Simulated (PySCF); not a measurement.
## How the method moves the HOMO and LUMO of `[CH3][GeH]([CH3])[CH3]`

Compound: C₃H₁₀Ge.
SMILES with atom numbers: `[CH3:1][GeH:2]([CH3:3])[CH3:4]` (hydrogens: H5, H6, H7 on C1; H8 on Ge2; H9, H10, H11 on C3; H12, H13, H14 on C4)

Geometry (PBE0-D3(BJ)/def2-SVP, Å), atoms numbered from 1 in this order:
```xyz
14
C3H10Ge angstrom
C     -0.1991    1.7791   -0.4733
Ge     0.0833    0.1061    0.4999
C      1.6446   -0.8255   -0.2222
C     -1.5028   -1.0279    0.3413
H      0.6775    2.4372   -0.3807
H     -0.3671    1.5761   -1.5418
H     -1.0760    2.3158   -0.0820
H      0.3306    0.4260    1.9947
H      1.8560   -1.7388    0.3533
H      1.4679   -1.1111   -1.2703
H      2.5353   -0.1809   -0.1855
H     -1.6997   -1.2626   -0.7157
H     -2.3877   -0.5204    0.7529
H     -1.3641   -1.9741    0.8851
```

Basis pcSseg-1 throughout (PySCF), one geometry. Isolated species at its PBE0-D3(BJ)/def2-SVP geometry, gas phase. The calculation is non-relativistic, for germanium too.

**Question.** How do the orbital energies, the gap and the dipole change with the method?

**Answer.** 
```
   method                    kind  HOMO (eV)  LUMO (eV)  gap (eV)  μ (D)  SCF cycles
    B97-2           global hybrid      -8.10       1.31      9.41   0.48          10
     PBE0           global hybrid      -8.36       1.29      9.65   0.47          10
BHandHLYP           global hybrid      -9.51       1.91     11.42   0.44          10
CAM-B3LYP  range-separated hybrid      -9.70       2.09     11.79   0.45          10
  wB97X-D  range-separated hybrid     -10.21       3.08     13.29   0.46          10
  LC-wPBE  range-separated hybrid     -11.09       3.45     14.54   0.45          10
```

The HOMO spans 2.99 eV, from B97-2 down to LC-wPBE, and the gap runs from 9.41 eV (B97-2) to 14.54 eV (LC-wPBE). Over the methods B97-2 (21 %), PBE0 (25 %), BHandHLYP (50 %), a straight line through the gap against the share of exact exchange rises by 0.70 eV for each 10 % (correlation coefficient 1.000). The dipole ranges from 0.44 D (BHandHLYP) to 0.48 D (B97-2). This basis has no diffuse functions.

The vertical ΔSCF ionisation energy at CAM-B3LYP/def2-SVPD is 10.46 eV; −ε(HOMO) comes closest to it with wB97X-D (10.21 eV).

Wall-clock times with 14 atoms in the input: B97-2/pcSseg-1 NMR shielding, 13 s; BHandHLYP/pcSseg-1 NMR shielding, 13 s; PBE0/pcSseg-1 NMR shielding, 15 s; CAM-B3LYP/pcSseg-1 NMR shielding, 17 s; LC-wPBE/pcSseg-1 NMR shielding, 23 s; TDDFT CAM-B3LYP/def2-SVPD, 83 s. They ran on one thread (processor not recorded). This isn't a like-for-like benchmark.
